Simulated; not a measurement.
**Reading a saddle point**

A first-order saddle point of CH7NOSi, singlet, PBE0-D4/def2-TZVP, with one imaginary mode of 484i cm⁻¹:

```
atom    x (Å)    y (Å)    z (Å)
  H1  -1.1565  -0.2711   0.0931
 Si2   0.4497  -1.3061   0.5655
  C3   1.4535  -0.0339  -0.4779
  H4   2.3709  -0.3402  -1.0312
  O5   1.0873   1.1285  -0.6547
  H6  -0.6057   1.2754  -0.3304
  N7  -1.5389   0.8270  -0.1586
  H8   0.8487  -0.8073   1.9307
  H9   1.2298  -2.5770   0.4091
 H10  -2.0116   1.2374   0.6390
 H11  -2.1271   0.8671  -0.9845
```

Computed with an electronic-structure code (basis: def2-TZVPP and def2-QZVPP); correlated methods freeze the cores. Extrapolation: Hartree–Fock as exp(−7.88 √X), correlation as X^−2.97.

Which contacts change along the imaginary mode, and what lies on either side? (A judgement: the text doesn't fix the answer.)

Computed: The step is CH₄OSi ([O][CH][SiH3]) + NH₃ → CH₄OSi ([OH][CH][SiH2]) + NH₃, with the molecules in contact on both sides. Shortening one way: H1–N7, O5–H6; lengthening the same way: H1–Si2, H6–N7.
| pair | one side (Å) | saddle (Å) | other side (Å) |
| --- | --- | --- | --- |
| H1–N7 | 2.69 | 1.19 | 1.01 |
| O5–H6 | 2.26 | 1.73 | 1.00 |
| H1–Si2 | 1.48 | 1.97 | 3.57 |
| H6–N7 | 1.01 | 1.05 | 1.72 |

Which side is lower, and how far does the saddle lie above each? (To be estimated.)

Computed: The side with H1–Si2, H6–N7 short is lower by 0.758 eV; the saddle lies 1.568 eV above it and 0.809 eV above the other (CCSD(T) at an estimated basis limit (MP2 extrapolated from triple and quadruple zeta, plus CCSD(T) − MP2 in triple zeta); electronic energies).

No T1 diagnostic of these runs exceeds 0.018. The restricted Hartree–Fock reference is unstable towards an unrestricted one at one or more of these structures. A large double-excitation amplitude points to some diradical character; no triplet was computed.

Labels in which every atom is bracketed show which atoms are joined, not bond orders.

For scale, one of the runs: CCSD(T)/def2-TZVPP, 233 basis functions, launched by `dft run in.yaml --threads 4 --pin off --events-out ev --progress --plain --max-ram 9574MiB`. The run took 120 s on 4 CPU threads of an Intel Xeon (shared host), with 4.2 GiB of host memory at its peak.
